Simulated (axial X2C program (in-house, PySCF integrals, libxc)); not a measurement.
# LiRa⁺: cheaper levels and CCSD(T), 2c

Computed with an axial X2C code built on PySCF integrals. Two-component (2c) means X2C with spin–orbit coupling and atomic mean-field two-electron Coulomb and Gaunt terms. Basis: Ra dyall-cv3z [15s17p11d7f1g], Li dyall-cv3z [7s8p2d] (cores contracted in-house); Gaussian nuclei, density fitting, unrestricted open shells. Masses: Ra 226.025 u, Li 7.016 u.

State: Ω = 0 (closed shell); fragments Ra+ + Li.

```tsv
level	Re (Å)	ωe (cm⁻¹)	De (eV)
PBE0	3.619	221.8	1.26
HF	3.741	212.3	0.482
MP2	3.662	212.9	1.15
CCSD	3.675	212.2	1.29
r2SCAN	3.647	218.9	1.14
```

Correlated methods: 10 electrons correlated (number of frozen shells: Ra 5 s, 4 p, 3 d, 1 f; Li 1 s), 276 virtual spin orbitals or spinors in MP2, 90 natural virtuals in coupled cluster.

CCSD(T), same Hamiltonian and basis:

Re = 3.680 Å, ωe = 208.8 cm⁻¹, De = 1.36 eV; T1 = 0.024 (Lee–Taylor normalisation).

**Question.** Give the differences from CCSD(T) in the columns below.

**Answer.** 

```tsv
level	ΔRe (Å)	Δωe (cm⁻¹)	ΔDe (eV)
PBE0	-0.061	13.0	-0.10
HF	0.061	3.5	-0.88
MP2	-0.018	4.1	-0.21
CCSD	-0.005	3.4	-0.07
r2SCAN	-0.033	10.1	-0.22
```

The state is one determinant whose occupation by symmetry is held fixed; it was picked as the lowest of a PBE0 search that is not exhaustive. Closed shells are restricted here (equal orbitals for both partners); the stretched side of such a curve lies too high. De is counted from the lowest determinant-based energies of the atoms at the same level, without counterpoise correction. CCSD and (T) use frozen natural virtuals with an MP2 correction for the truncation; (T) itself is uncorrected, so its De runs slightly low.

Timing: 5 timed runs behind this (inputs of 2 atoms) needed 3.8 to 29 s of wall time each (median 4.5 s), on one thread of AMD EPYC 7B13 (Zen 3). The hosts were shared, so the times are rough.
